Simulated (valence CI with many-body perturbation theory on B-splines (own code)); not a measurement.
**Energy levels of Cm63+**

Calculated by valence CI with perturbative core correlation (CI+MBPT): five valence electrons over a frozen Dirac-Fock core [Ar] 3d10, a basis of 11 s, 11 p, 10 d, 8 f, 5 g, 2 h functions for each j, with the one-electron correlation potential Σ1 (screened to all orders), the two-electron term Σ2, the three-electron term Σ3, Breit, model QED; selected single and double excitations, second order for the rest, scaled by the run's own slope (own B-spline code, finite nucleus).

The last digits are not significant, and no measured levels were compared; by estimate large intervals hold to a few tenths of a per cent, small ones and those within an open d or f shell to about a per cent. Among the levels kept, up to 2000 cm⁻¹ of a level comes from second order outside the variational space, and about a tenth of that is noise between levels of different J, which matters for small intervals.

Levels 136 to 177 of 177, with energies above the lowest level, (4s^2 4p1/2^2 4p3/2) J=3/2. "Leading %" is the weight of the configuration and term that name the level; weights of strongly mixed levels are sums over their largest components and can fall short. In the jj column 3d3/2^4 stands for four electrons in 3d with j = 3/2.

| No. | Configuration | Term | J | E (eV) | Leading % | Second component | Leading jj |
| --- | --- | --- | --- | --- | --- | --- | --- |
| 136 | 4s2 4p 4d 4f | 4H | 7/2 | 1203.0 | 50 | 33 % 4s2 4p 4d 4f 2G | 4s^2 4p1/2 4d3/2 4f5/2 (98 %) |
| 137 | 4s2 4p 4d 4f | 2D | 3/2 | 1206.6 | 39 | 28 % 4s2 4p 4d 4f 4F | 4s^2 4p1/2 4d3/2 4f5/2 (97 %) |
| 138 | 4s 4p3 4d | 2P° | 1/2 | 1209.1 | 46 | 29 % 4s 4p3 4d 4D° | 4s 4p1/2 4p3/2^2 4d3/2 (95 %) |
| 139 | 4s 4p3 4d | 2P° | 3/2 | 1210.6 | 30 | 21 % 4s 4p3 4d 4D° | 4s 4p1/2 4p3/2^2 4d3/2 (91 %) |
| 140 | 4s 4p2 4d2 | 2D | 3/2 | 1210.8 | 24 | 15 % 4s 4p2 4d2 4F | 4s 4p1/2^2 4d5/2^2 (92 %) |
| 141 | 4s 4p2 4d2 | 2F | 7/2 | 1211.8 | 23 | 9 % 4s 4p2 4d2 2G | 4s 4p1/2^2 4d5/2^2 (86 %) |
| 142 | 4s 4p3 4d | 2F° | 5/2 | 1213.7 | 32 | 16 % 4s 4p3 4d 2D° | 4s 4p1/2 4p3/2^2 4d3/2 (90 %) |
| 143 | 4s 4p3 4d | 2P° | 1/2 | 1215.6 | 35 | 16 % 4s 4p3 4d 2S° | 4s 4p1/2 4p3/2^2 4d3/2 (92 %) |
| 144 | 4s 4p2 4d2 | 4P | 1/2 | 1216.7 | 41 | 20 % 4s 4p2 4d2 2S | 4s 4p1/2^2 4d5/2^2 (95 %) |
| 145 | 4s 4p3 4d | 2D° | 3/2 | 1216.9 | 20 | 11 % 4s 4p3 4d 4D° | 4s 4p1/2 4p3/2^2 4d3/2 (81 %) |
| 146 | 4s2 4p 4d 4f | 2P | 1/2 | 1220.3 | 41 | 24 % 4s2 4p 4d 4f 4D | 4s^2 4p1/2 4d3/2 4f5/2 (97 %) |
| 147 | 4s2 4p 4d 4f | 2G | 7/2 | 1222.5 | 31 | 28 % 4s2 4p 4d 4f 4H | 4s^2 4p1/2 4d3/2 4f5/2 (74 %) |
| 148 | 4s2 4p 4d 4f | 2H | 9/2 | 1223.8 | 26 | 23 % 4s2 4p 4d 4f 4H | 4s^2 4p1/2 4d3/2 4f7/2 (97 %) |
| 149 | 4s2 4p 4d 4f | 2G | 7/2 | 1226.0 | 26 | 20 % 4s2 4p 4d 4f 4G | 4s^2 4p1/2 4d3/2 4f7/2 (77 %) |
| 150 | 4s 4p3 4d | 6D° | 9/2 | 1228.0 | 47 | 24 % 4s 4p3 4d 4G° | 4s 4p1/2 4p3/2^2 4d5/2 (98 %) |
| 151 | 4s2 4p 4d 4f | 4F | 5/2 | 1228.0 | 23 | 19 % 4s2 4p 4d 4f 4D | 4s^2 4p1/2 4d3/2 4f7/2 (80 %) |
| 152 | 4s2 4p 4d 4f | 4I | 11/2 | 1229.8 | 37 | 26 % 4s2 4p 4d 4f 2I | 4s^2 4p1/2 4d3/2 4f7/2 (94 %) |
| 153 | 4s 4p3 4d | 4D° | 7/2 | 1230.9 | 49 | 22 % 4s 4p3 4d 6D° | 4s 4p1/2 4p3/2^2 4d5/2 (96 %) |
| 154 | 4s2 4p 4d 4f | 2P | 3/2 | 1232.4 | 22 | 22 % 4s2 4p 4d 4f 4P | 4s^2 4p1/2 4d3/2 4f7/2 (69 %) |
| 155 | 4s2 4p 4d 4f | 2F | 5/2 | 1233.1 | 32 | 25 % 4s2 4p 4d 4f 4G | 4s^2 4p1/2 4d3/2 4f5/2 (78 %) |
| 156 | 4s2 4p 4d 4f | 2D | 3/2 | 1233.4 | 29 | 18 % 4s2 4p 4d 4f 4D | 4s^2 4p1/2 4d3/2 4f5/2 (66 %) |
| 157 | 4s 4p3 4d | 4G° | 11/2 | 1243.9 | 98 |  | 4s 4p1/2 4p3/2^2 4d5/2 (98 %) |
| 158 | 4s 4p3 4d | 4F° | 9/2 | 1245.1 | 61 | 32 % 4s 4p3 4d 2G° | 4s 4p1/2 4p3/2^2 4d5/2 (96 %) |
| 159 | 4s 4p3 4d | 4D° | 1/2 | 1247.4 | 39 | 25 % 4s 4p3 4d 2P° | 4s 4p1/2 4p3/2^2 4d5/2 (94 %) |
| 160 | 4s2 4p 4d 4f | 2F | 7/2 | 1252.6 | 33 | 14 % 4s2 4p 4d 4f 4G | 4s^2 4p1/2 4d3/2 4f7/2 (92 %) |
| 161 | 4s2 4p 4d 4f | 2G | 9/2 | 1253.8 | 28 | 20 % 4s2 4p 4d 4f 4H | 4s^2 4p1/2 4d3/2 4f7/2 (88 %) |
| 162 | 4s 4p3 4d | 4D° | 5/2 | 1254.7 | 38 | 23 % 4s 4p3 4d 4P° | 4s 4p1/2 4p3/2^2 4d5/2 (96 %) |
| 163 | 4s2 4p 4d 4f | 2D | 5/2 | 1259.0 | 32 | 18 % 4s2 4p 4d 4f 4D | 4s^2 4p1/2 4d3/2 4f7/2 (92 %) |
| 164 | 4s 4p3 4d | 4D° | 3/2 | 1259.6 | 31 | 19 % 4s 4p3 4d 2D° | 4s 4p1/2 4p3/2^2 4d5/2 (96 %) |
| 165 | 4s 4p3 4d | 2S° | 1/2 | 1259.8 | 43 | 34 % 4s 4p3 4d 2P° | 4s 4p1/2 4p3/2^2 4d5/2 (91 %) |
| 166 | 4s 4p3 4d | 2F° | 7/2 | 1261.9 | 46 | 21 % 4s 4p3 4d 2G° | 4s 4p1/2 4p3/2^2 4d5/2 (92 %) |
| 167 | 4s 4p3 4d | 4D° | 5/2 | 1263.2 | 32 | 18 % 4s 4p3 4d 4P° | 4s 4p1/2 4p3/2^2 4d5/2 (94 %) |
| 168 | 4s 4p3 4d | 2P° | 3/2 | 1268.9 | 43 | 24 % 4s 4p3 4d 4S° | 4s 4p1/2 4p3/2^2 4d5/2 (92 %) |
| 169 | 4s 4p3 4d | 4D° | 7/2 | 1269.7 | 33 | 22 % 4s 4p3 4d 2F° | 4s 4p1/2 4p3/2^2 4d5/2 (94 %) |
| 170 | 4s 4p3 4d | 2G° | 9/2 | 1271.7 | 75 | 11 % 4s 4p3 4d 4G° | 4s 4p1/2 4p3/2^2 4d5/2 (90 %) |
| 171 | 4s 4p3 4d | 4D° | 5/2 | 1273.4 | 40 | 24 % 4s 4p3 4d 2D° | 4s 4p1/2 4p3/2^2 4d5/2 (95 %) |
| 172 | 4s 4p3 4d | 4D° | 7/2 | 1273.6 | 34 | 19 % 4s 4p3 4d 2F° | 4s 4p1/2 4p3/2^2 4d5/2 (96 %) |
| 173 | 4s2 4p 4d2 | 4D° | 3/2 | 1275.1 | 26 | 25 % 4s2 4p 4d2 4F° | 4s^2 4p3/2 4d3/2^2 (83 %) |
| 174 | 4s 4p3 4d | 2F° | 5/2 | 1275.5 | 16 | 12 % 4s2 4p 4d2 4F° | 4s 4p1/2 4p3/2^2 4d5/2 (54 %) |
| 175 | 4s2 4p 4d2 | 2G° | 7/2 | 1275.8 | 32 | 24 % 4s2 4p 4d2 2F° | 4s^2 4p3/2 4d3/2^2 (90 %) |
| 176 | 4s2 4p 4d2 | 4D° | 1/2 | 1276.8 | 65 | 20 % 4s2 4p 4d2 2P° | 4s^2 4p3/2 4d3/2^2 (86 %) |
| 177 | 4s2 4p 4d2 | 4F° | 5/2 | 1277.0 | 20 | 12 % 4s 4p3 4d 2F° | 4s^2 4p3/2 4d3/2^2 (48 %) |

Where two levels of one J and parity lie close, their mixing, g and order are uncertain.

Timing: a run of the calculation behind this took 5.5 min (wall time) on one thread of Arm Neoverse V1. The host was shared with other jobs, which can slow a run.
